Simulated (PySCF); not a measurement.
# Finite-field polarisability of As⁺ (arsenic, charge +1)

[Ar] 3d10 4s2 4p2, high-spin 3P determinant. Calculation: PySCF 2.14, in aug-cc-pVDZ-DK (6s5p3d, 36 functions); the spin-free X2C one-electron Hamiltonian (Gaussian nucleus). Frozen: [Ar] 3d10. Energy changes in a uniform field (μhartree):

```csv
axis,F (au),HF,MP2,CCSD,CCSD(T)
x,0.0035,-97.554,-94.999,-93.696,-93.770
x,0.007,-390.230,-380.011,-374.803,-375.098
y,0.0034,-101.435,-99.463,-98.364,-98.443
y,0.0068,-405.857,-397.978,-393.584,-393.898
```

By symmetry the remaining axis equals y.

(1) Derive α along x at CCSD(T) from the two fields.

(2) And the mean polarisability at each level?

A double-zeta set is small for polarisabilities.

Results:

(1) With ΔE = −αF²/2 − γF⁴/24, α = −(16 ΔE(F) − ΔE(2F))/(6F²) = 15.31 bohr³.

(2) The components xx, yy, zz at CCSD(T) are 15.31, 17.03, 17.03, the third axis being equal by symmetry to one of the two computed. Means: HF 17.01, MP2 16.64, CCSD 16.44, CCSD(T) 16.46 bohr³.
